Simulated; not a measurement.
Results of a calculation; reference values are marked as such.
Species: Mc. Configuration: [Rn] 5f14 6d10 7s2 7p3 (a chosen configuration; the ground configuration is not known). Code: a radial shooting solver on a logarithmic mesh with Libxc functionals. Model: scalar-relativistic Kohn-Sham, SCAN, spin-polarised, spherical densities, finite nucleus; open shells are filled with parallel spins first (spin-orbit coupling, left out, can overturn this in heavy ions); meta-GGA in the generalised Kohn-Sham scheme; Fermi nuclear charge, rms radius 6.1 fm (estimated from 0.836 A^(1/3) + 0.57 fm).

Local quantities along the radius. ELF = 1/(1 + alpha^2) is the electron localisation function; alpha = (tau - tau_W)/tau_unif compares the Pauli kinetic energy density with that of the uniform gas (summed over spins); -r V(r) is the screened charge that the Kohn-Sham potential of spin up presents (atomic units); r v_xc is r times the local exchange-correlation potential of spin up (hartree bohr, multiplicative part alone); s = |grad rho|/(2 (3 pi^2)^(1/3) rho^(4/3)) is the reduced gradient. tau is taken from the large components.

r (bohr)     ELF     alpha  -r V(r)   r v_xc       s
0.0004367  1.000  0.009079    114.7  -0.1703   1.385
0.0006014  1.000   0.01138    114.5  -0.1956   1.194
0.0008282  1.000   0.01476    114.3  -0.2286   1.040
0.001141   1.000   0.01996    114.0  -0.2693  0.9210
0.001571   0.999   0.02845    113.5  -0.3177  0.8362
0.002163   0.998   0.04345    113.0  -0.3733  0.7835
0.002979   0.995   0.07250    112.2  -0.4352  0.7617
0.004102   0.982    0.1351    111.2  -0.5043  0.7696
0.005649   0.925    0.2841    110.0  -0.5982  0.7987
0.00778    0.707    0.6432    108.3  -0.6823  0.8077
0.01071    0.392     1.245    106.1  -0.8006  0.6822
0.01475    0.363     1.325    103.1  -0.6343  0.4078
0.02032    0.612    0.7965    99.74   -1.048  0.2868
0.02798    0.758    0.5649    95.14   -1.066  0.3667
0.03853    0.603    0.8107    89.16  -0.6505  0.4798
0.05307    0.347     1.371    82.95   -1.075  0.3434
0.07308    0.580    0.8507    75.50   -1.498  0.1953
0.1006     0.663    0.7131    66.73   -1.569  0.3599
0.1386     0.347     1.372    57.12   -1.425  0.3271
0.1909     0.613    0.7950    47.55   -1.916  0.1806
0.2628     0.619    0.7839    37.48   -1.500  0.4477
0.362      0.304     1.514    28.75   -1.512  0.3179
0.4985     0.651    0.7328    20.93   -1.937  0.2634
0.6865     0.490     1.020    13.74   -1.453  0.4644
0.9453     0.477     1.046    8.733   -1.361  0.4376
1.302      0.569    0.8698    5.166   -1.220  0.5412
1.793      0.474     1.052    3.068   -1.191  0.7299
2.469      0.489     1.021    1.838   -1.072  0.9002
3.4        0.648    0.7365    1.332   -1.096   1.213
4.682      0.494     1.013   0.7634  -0.7177   2.171
6.448      0.130     2.588   0.1446  -0.1401   5.181
8.88       0.005     14.33   0.1513  -0.1511   16.90

On this mesh the ELF has minima near r = 0.013, 0.053, 0.14, 0.36, 0.81, 2.1 bohr, which separate the shells, and maxima near 0.028 (0.76), 0.086 (0.69), 0.22 (0.70), 0.50 (0.65), 1.3 (0.57), 3.4 (0.65).

Cost: the run behind this took 0.78 s (wall time) on one thread of Arm Neoverse N1. The host was shared with other jobs, which can slow a run.
